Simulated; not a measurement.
Reactions of C₂H₄AlF (`FC=[CH][AlH2]`).

Program: an electronic-structure code. Geometries: PBE0-D4/def2-TZVP. ΔE: electronic, gas phase. CCSD(T)/CBS is the MP2 limit (def2-TZVPP, def2-QZVPP) plus CCSD(T) − MP2 in def2-TZVPP, frozen cores. This one scheme is used for every species. Double bonds are as drawn, so ΔE can hold a change between cis and trans. DFT in def2-TZVPP. def2 core potentials past Kr. For Ge, Sn outer-core shells are correlated without core-valence functions, which leaves a few kJ/mol of doubt a bond. Scalar relativity is left out up to krypton. Each species was taken in one conformer, which may not be the lowest. Close contacts that the SMILES don't draw, and that count in the energies: Al···F 2.00 Å in `FC[S][AlH2]`; Cl···B 2.18 Å in `[AlH2][BH]CCl`.

| reaction | ωB97X-V (kcal/mol) | ωB97M-V (kcal/mol) |
| --- | --- | --- |
| `F/C=[CH]/[AlH2]` + `FC[S][AlH2]` → `[AlH2][S][AlH2]` + `F/C=C\CF` | -26.8 | -26.1 |
| `F/C=[CH]/[AlH2]` + `C[SiH2]N` → `C[SiH](N)[AlH2]` + `C=CF` | 8.8 | 10.5 |
| `F/C=[CH]/[AlH2]` + CH₃SH → `C[S][AlH2]` + `C=CF` | -20.9 | -20.9 |
| `F/C=[CH]/[AlH2]` + `O[SiH2]C(F)F` → `O[SiH2][AlH2]` + `F/C=C/C(F)F` | 7.1 | 9.3 |
| `F/C=[CH]/[AlH2]` + `[OH][GeH2][SH]` → `[OH][AlH]/[CH]=C/F` + `[SH][GeH3]` | -25.2 | -26.0 |
| `F/C=[CH]/[AlH2]` + `[AlH2][SH]` → `F/C=C/[S][AlH2]` + `[AlH3]` | 20.3 | 20.4 |
| `F/C=[CH]/[AlH2]` + `[SiH3]O[SiH2][SiH3]` → `[AlH2][SiH]([SiH3])O[SiH3]` + `C=CF` | 6.5 | 7.9 |
| `F/C=[CH]/[AlH2]` + `C[Si](O)(F)Cl` → `C[Si](F)(Cl)[O][AlH2]` + `C=CF` | -33.2 | -33.0 |
| `F/C=[CH]/[AlH2]` + `COBCCl` → `[AlH2][BH]CCl` + `CO/C=C/F` | 63.9 | 65.2 |
| `F/C=[CH]/[AlH2]` + `[CH3][SnH3]` → `[CH3][SnH2]/[CH]=C\F` + `[AlH3]` | 8.2 | 8.6 |

Give the CCSD(T)/CBS values in the same order. (An estimate is asked.)

Computed: -27.5, 8.9, -21.8, 7.9, -26.3, 21.1, 6.4, -34.0, 65.4, 7.1 kcal/mol.

Largest T1 diagnostic: 0.013, for `[OH][AlH]/[CH]=C/F`.

Wall-clock times of runs on species here (4 to 14 atoms): PBE0-D4/def2-TZVPP single point (27 runs), 0.35 to 9 s each; B97M-V/def2-TZVPP single point (20 runs), 0.9 to 14 s each; wB97M-V/def2-TZVPP single point (27 runs), 1.1 to 29 s each; MP2/def2-QZVPP single point (24 runs), 4.6 to 54 s each; PBE0-D4/def2-TZVP relaxation (27 runs), 1.1 s to 4.5 min each; PBE0-D4/def2-TZVP vibrational analysis (20 runs), 6 s to 3.1 min each. They ran on 2 to 4 threads of various AMD EPYC, Arm Neoverse and Intel Xeon processors (where recorded). Some hosts were shared, so the times are rough. The program was a development build.
